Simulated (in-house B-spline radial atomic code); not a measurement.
**Binding energies in the californium ion Cf⁺**

NIST's tabulated ground configuration is [Rn] 5f10 7s1; each binding energy is the energy of the ion with one electron taken from that subshell, relaxed, less that of the parent. Computed with a radial B-spline atomic code at the basis-set limit: Dirac-Kohn-Sham PBE0, spherical fractional occupations, Fermi nucleus of rms radius 5.84348 fm. Energies include first-order Breit, QED and recoil terms.

Caution: exact exchange at fractional occupations of open shells leaves self-interaction of up to several eV.

| subshell | X-ray name | binding energy (eV) | -ε (eV) | relaxation (eV) |
| --- | --- | --- | --- | --- |
| 1s | K | 135259 | 135331.0 | -749.1 |
| 2s | L1 | 25963.8 | 25957.7 | -136.4 |
| 2p1/2 | L2 | 25161.8 | 25106.8 | -183.8 |
| 2p3/2 | L3 | 19917.9 | 19839.6 | -147.4 |
| 3s | M1 | 6719.4 | 6710.6 | -37.3 |
| 3p1/2 | M2 | 6329.4 | 6316.0 | -41.3 |
| 3p3/2 | M3 | 5103.5 | 5079.5 | -38.4 |
| 3d3/2 | M4 | 4495.4 | 4458.1 | -47.5 |
| 3d5/2 | M5 | 4257.1 | 4217.2 | -46.8 |
| 4s | N1 | 1795.9 | 1788.0 | -15.1 |
| 4p1/2 | N2 | 1613.5 | 1605.0 | -15.3 |
| 4p3/2 | N3 | 1283.9 | 1271.5 | -15.4 |
| 4d3/2 | N4 | 995.5 | 981.5 | -15.7 |
| 4d5/2 | N5 | 936.6 | 921.5 | -15.9 |
| 4f5/2 | N6 | 556.6 | 539.5 | -17.0 |
| 4f7/2 | N7 | 540.7 | 523.1 | -17.2 |
| 5s | O1 | 421.9 | 416.4 | -7.3 |
| 5p1/2 | O2 | 346.8 | 341.3 | -7.1 |
| 5p3/2 | O3 | 263.7 | 256.7 | -7.6 |
| 5d3/2 | O4 | 152.7 | 145.8 | -7.2 |
| 5d5/2 | O5 | 140.4 | 133.1 | -7.4 |
| 6s | P1 | 70.83 | 65.92 | -5.26 |
| 6p1/2 | P2 | 47.93 | 43.18 | -4.99 |
| 6p3/2 | P3 | 34.75 | 29.81 | -5.01 |
| 5f | - | 17.95 | 11.41 | -6.41 |
| 7s | - | 11.72 | 9.21 | -2.55 |

Relaxation = -ε minus the binding energy without Breit, QED and recoil terms. With a density functional, K lines can miss by some tenths of a per cent, more in light atoms.

Emission lines follow as differences of binding energies, with λ = 12398.42 eV·Å / E:

| line | holes | energy (eV) | wavelength (Å) |
| --- | --- | --- | --- |
| K-L3 | 1s → 2p3/2 | 115340.8 | 0.10749 |
| K-L2 | 1s → 2p1/2 | 110096.9 | 0.11261 |
| K-M3 | 1s → 3p3/2 | 130155.2 | 0.095259 |
| L3-M5 | 2p3/2 → 3d5/2 | 15660.8 | 0.79168 |
| L2-M4 | 2p1/2 → 3d3/2 | 20666.4 | 0.59993 |
| L1-M3 | 2s → 3p3/2 | 20860.3 | 0.59435 |
| L3-M1 | 2p3/2 → 3s | 13198.5 | 0.93938 |
| L2-N4 | 2p1/2 → 4d3/2 | 24166.3 | 0.51305 |
| M5-N7 | 3d5/2 → 4f7/2 | 3716.4 | 3.3361 |
| M4-N6 | 3d3/2 → 4f5/2 | 3938.8 | 3.1478 |

Q: What screening constant σ does Moseley's law, E = (3/4)·13.6057 eV·(Z - σ)², need for K-L3?

A: σ = -8.32.

Moseley's non-relativistic formula needs a falling, then negative, screening constant for heavy elements, because relativity binds the 1s electron more strongly than the formula allows.

Q: What does it cost to remove both a 2s and a 4s electron?

A: 27817 eV, which is 57.75 eV more than the two single binding energies together.

Q: What does it cost to remove both a 1s and a 4f7/2 electron?

A: 135840 eV, which is 42.47 eV more than the two single binding energies together.

Q: What does it cost to remove both a 4d5/2 and a 5p1/2 electron?

A: 1307 eV, which is 23.66 eV more than the two single binding energies together.

Timing: 40 timed runs behind this took 1.2 to 1.6 s of wall time each (median 1.3 s), on one thread (processor not recorded).
